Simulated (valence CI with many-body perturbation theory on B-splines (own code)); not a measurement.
# From CI to CI+MBPT in Cf⁵⁸⁺

Computed by configuration interaction combined with many-body perturbation theory (CI+MBPT): four valence electrons over a frozen Dirac-Fock core [Kr], radial functions for each j: 9 s, 9 p, 10 d, 8 f, 5 g, 3 h, 1 i, with the one-electron correlation potential Σ1, the two-electron term Σ2, the three-electron term Σ3, Breit, model QED; selected CI, second order for the rest (own B-spline code, finite nucleus).

The last digits are not significant, and no measured levels were compared; by estimate large intervals hold to a few tenths of a per cent, small ones and those within an open d or f shell to about a per cent. The list stops below the first excitations out of the core. Only levels of the ground parity were solved; by the run's estimate the other parity begins above the list, which can be wrong where configurations are misplaced.

Each rung adds one term. CI alone is the Dirac-Coulomb CI over the frozen core; QED comes last and gives the full result, which names the levels. Energies are above (4d3/2^4) J=0 on the same rung, in cm⁻¹.

Levels are named by their leading jj configuration (3d3/2^4 stands for four electrons in 3d with j = 3/2), which in mixed levels can hold well under half, so a name can repeat and another be missing. Letters in brackets count levels of one name in rising energy.

| Level | CI alone |
| --- | --- |
| (4d3/2^3 4d5/2) J=1 | 611939 |
| (4d3/2^3 4d5/2) J=4 | 678841 |
| (4d3/2^3 4d5/2) J=2 | 692756 |
| (4d3/2^3 4d5/2) J=3 | 707887 |
| (4d3/2^2 4d5/2^2) J=2 [a] | 1264040 |
| (4d3/2^2 4d5/2^2) J=0 [a] | 1265630 |
| (4d3/2^2 4d5/2^2) J=4 [a] | 1288310 |
| (4d3/2^2 4d5/2^2) J=3 [a] | 1294140 |
| (4d3/2^2 4d5/2^2) J=5 | 1318440 |
| (4d3/2^2 4d5/2^2) J=6 | 1338810 |
| (4d3/2^2 4d5/2^2) J=1 | 1336840 |
| (4d3/2^2 4d5/2^2) J=3 [b] | 1350650 |
| (4d3/2^2 4d5/2^2) J=4 [b] | 1361630 |
| (4d3/2^2 4d5/2^2) J=2 [b] | 1364780 |
| (4d3/2^2 4d5/2^2) J=2 [c] | 1419900 |
| (4d3/2^2 4d5/2^2) J=4 [c] | 1449170 |

What do these energies become with core correlation, Breit and QED?

(4d3/2^3 4d5/2) J=1 606546 (-5393); (4d3/2^3 4d5/2) J=4 665867 (-12974); (4d3/2^3 4d5/2) J=2 682670 (-10086); (4d3/2^3 4d5/2) J=3 696050 (-11838); (4d3/2^2 4d5/2^2) J=2 [a] 1251720 (-12326); (4d3/2^2 4d5/2^2) J=0 [a] 1254710 (-10927); (4d3/2^2 4d5/2^2) J=4 [a] 1271540 (-16767); (4d3/2^2 4d5/2^2) J=3 [a] 1278240 (-15896); (4d3/2^2 4d5/2^2) J=5 1297260 (-21177); (4d3/2^2 4d5/2^2) J=6 1314110 (-24703); (4d3/2^2 4d5/2^2) J=1 1321360 (-15472); (4d3/2^2 4d5/2^2) J=3 [b] 1331930 (-18721); (4d3/2^2 4d5/2^2) J=4 [b] 1339960 (-21665); (4d3/2^2 4d5/2^2) J=2 [b] 1346660 (-18124); (4d3/2^2 4d5/2^2) J=2 [c] 1405090 (-14803); (4d3/2^2 4d5/2^2) J=4 [c] 1428240 (-20928).

How does the ionisation energy move along the ladder, and which term matters most?

CI alone 3746.0, + Σ1 3749.2, + Σ2 3752.1, + Σ3 3752.0, + Breit 3748.3, + QED 3748.5 eV. The largest step is Breit, -3.7 eV. NIST lists 3747 ± 6 eV (theoretical).

The calculation behind this needed 2 min on one thread of Intel Xeon Platinum 8488C (Sapphire Rapids). The host was shared, so the time is rough.
